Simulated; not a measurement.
Start from `N=C=C[SiH2][SiH3]` and change one atom or group to get `N=C=CO`.

PBE0-D4/def2-TZVP geometries, multiplicity 1. Each molecule was computed in one conformer, which needn't be the lowest.

```json
{"property": "HOMO energy (ωB97M-V/def2-TZVPP) / eV", "`N=C=C[SiH2][SiH3]`": "-9.01"}
{"property": "HOMO energy (PBE0/def2-TZVPP) / eV", "`N=C=C[SiH2][SiH3]`": "-6.93"}
{"property": "HOMO–LUMO gap (B3LYP/def2-TZVPP) / eV", "`N=C=C[SiH2][SiH3]`": "6.13"}
{"property": "LUMO energy (ωB97M-V/def2-TZVPP) / eV", "`N=C=C[SiH2][SiH3]`": "1.61"}
{"property": "HOMO energy (PBE/def2-TZVPP) / eV", "`N=C=C[SiH2][SiH3]`": "-5.81"}
{"property": "HOMO energy (B3LYP/def2-TZVPP) / eV", "`N=C=C[SiH2][SiH3]`": "-6.72"}
```

Give the same properties after the change, and the shifts. (Estimate.)

Computed: 
```tsv
property	`N=C=CO`	shift
HOMO energy (ωB97M-V/def2-TZVPP) / eV	-8.37	0.64
HOMO energy (PBE0/def2-TZVPP) / eV	-6.16	0.77
HOMO–LUMO gap (B3LYP/def2-TZVPP) / eV	4.83	-1.30
LUMO energy (ωB97M-V/def2-TZVPP) / eV	1.31	-0.30
HOMO energy (PBE/def2-TZVPP) / eV	-4.89	0.92
HOMO energy (B3LYP/def2-TZVPP) / eV	-5.97	0.75
```

With PBE0 the HOMO rises by 0.77 eV and the LUMO falls by 0.47 eV, so the gap narrows by about 1.24 eV. PBE moves the HOMO by 0.92 eV and ωB97M-V by 0.64 eV. The zero-point energy changes by -72.0 kJ/mol with -15 modes.

Positive LUMOs are unbound, so they and the gaps depend on the basis.

B3LYP here is the variant with VWN-RPA as its local correlation; programs differ in this.

Wall-clock times of runs on species here (7 to 12 atoms): PBE0-D4/def2-TZVPP single point (2 runs), 1.9 to 2.7 s each; B97M-V/def2-TZVPP single point (2 runs), 4.3 to 9.5 s each; PBE0-D4/def2-TZVP relaxation (2 runs), 38 to 39 s each; PBE0-D4/def2-TZVP vibrational analysis (2 runs), 94 to 99 s each. They ran on 2 to 4 threads of Arm Neoverse N1 or Intel Xeon 6975P-C. The hosts were shared, so the times are rough. The program was a development build.
